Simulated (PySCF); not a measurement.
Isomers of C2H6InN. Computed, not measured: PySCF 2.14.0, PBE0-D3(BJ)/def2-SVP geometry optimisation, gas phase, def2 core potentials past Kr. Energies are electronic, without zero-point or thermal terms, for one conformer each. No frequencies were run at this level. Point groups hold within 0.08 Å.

Problem. Rank from lowest to highest electronic energy at this level (kcal/mol).
A. In(NCMe)H3, `[H][In]([H])([H])<-[N]#CC`
B. In(CNMe)H3, `[H][In]([H])([H])<-[C-]#[N+]C`

Solution. A (0.0), B (20.3).

```
                       SMILES      E (Eh)  E rel (kcal/mol)  dipole (D)  point group      A, B, C (MHz)
    [H][In]([H])([H])<-[N]#CC  -324.39488               0.0        7.21            –  41102, 1037, 1037
[H][In]([H])([H])<-[C-]#[N+]C  -324.36260              20.3        7.46          C3v  41175, 1033, 1033
```

Problem. How do the relative energies change in single points at KT2/pcSseg-1 (def2-TZVP on In) (no added dispersion term) on the same geometries?

Solution. 
| SMILES | PBE0-D3(BJ)/def2-SVP (kcal/mol) | KT2/pcSseg-1 (def2-TZVP on In) (kcal/mol) | shift |
| --- | --- | --- | --- |
| [H][In]([H])([H])<-[N]#CC | 0.0 | 0.0 | 0.0 |
| [H][In]([H])([H])<-[C-]#[N+]C | 20.3 | 18.2 | -2.1 |

Each column counts from its own lowest isomer. The order is unchanged; the largest shift is 2.1 kcal/mol.

Wall time of the runs with 10 atoms in the input: KT2/pcSseg-1 In:def2-TZVP NMR shielding (2 runs), 13 to 25 s each; PBE0-D3(BJ)/def2-SVP geometry optimisation (2 runs), 19 to 24 s each. They ran on one thread (processor not recorded). The times give a sense of scale, and aren't a controlled comparison.
